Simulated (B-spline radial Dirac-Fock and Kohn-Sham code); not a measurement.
Auger decay of the M5 hole in Ra⁷⁺

System: Ra⁷⁺ in the configuration [Xe] 4f14 5d10 6s2 6p1.

Level of theory: one-electron (LDA, Dirac) transition rates at Dirac-Fock energies; a radial B-spline solver. Kinetic energies are configuration averages from the vacuum level; the two-hole energies are estimated from single-hole states.

```
transition  kinetic energy (eV)  width (meV)  share (%)
   M5-N2N3               1025.8         16.2        0.5
   M5-N1N5               1151.8          107        3.4
   M5-N2N5               1301.7          109        3.5
   M5-N1N7               1479.3         53.9        1.7
   M5-N3N5               1485.4          161        5.1
   M5-N2N7               1630.0         31.3        1.0
   M5-N4N5               1725.5          230        7.3
   M5-N5N5               1759.7          255        8.1
   M5-N3O5               2043.6         19.2        0.6
   M5-N4N7               2054.2          134        4.3
   M5-N5N6               2080.0          209        6.6
   M5-N5N7               2090.3          338       10.7
   M5-N5O1               2123.1         22.1        0.7
   M5-N5O2               2182.5         23.5        0.7
   M5-N5O3               2223.6         35.3        1.1
   M5-N4O5               2286.9         27.8        0.9
   M5-N5O4               2314.1         39.4        1.2
   M5-N5O5               2320.5         74.9        2.4
   M5-N6N6               2401.2         18.0        0.6
   M5-N6N7               2408.2          574       18.2
   M5-N7N7               2417.2          393       12.4
   M5-N6O5               2641.3         23.8        0.8
   M5-N7O4               2643.2         21.6        0.7
   M5-N7O5               2649.4         46.1        1.5
```

The listed channels hold 94 % of the non-radiative rate. Summed by principal shells, of 3.16 eV in all: MNN 86.1 %, MNO 12.8 %, MOO 0.7 %, MNP 0.4 %.

Values without a named source are computed, but for edge energies of neutral atoms, which are taken from tables.
